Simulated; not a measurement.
`[OH][In]([Cl])[Cl]`. The species carries charge 0 and has multiplicity 1. In: def2 effective core potential.

Cartesian coordinates in Å:
```
O -0.534 -1.002 -1.087
In 0.020 0.410 0.156
Cl 1.368 -0.116 1.952
Cl -0.677 2.565 -0.186
H -0.177 -1.858 -0.835
```

**Question.** What are the harmonic wavenumbers in cm⁻¹ at PBE0-D4/def2-TZVP (finite differences of forces, unscaled)? (An estimate is asked.)

**Answer.** The program gave: 88, 112, 117, 313, 361, 394, 626, 854, 3874.

**Question.** Is this a minimum?

**Answer.** Yes, all 9 modes are real.

**Question.** Give the ideal-gas thermochemistry at 298.15 K and 1 bar (rigid rotor, harmonic oscillator; point group Cs, symmetry number 1).

**Answer.** Zero-point energy 40.3 kJ/mol; H(298) − E = 59.3 kJ/mol; entropy 352.1 J/(mol·K), of which translation 175.1, rotation 118.0, vibration 59.0; G(298) − E = -45.7 kJ/mol. Modes under 100 cm⁻¹ are hindered rotations or soft bends, so the harmonic entropy is rough.

Wall-clock times of runs on this molecule (5 atoms): PBE0-D4/def2-TZVP relaxation, 26 s; PBE0-D4/def2-TZVP vibrational analysis, 96 s. They ran on 2 threads (processor not recorded). The program was a development build.
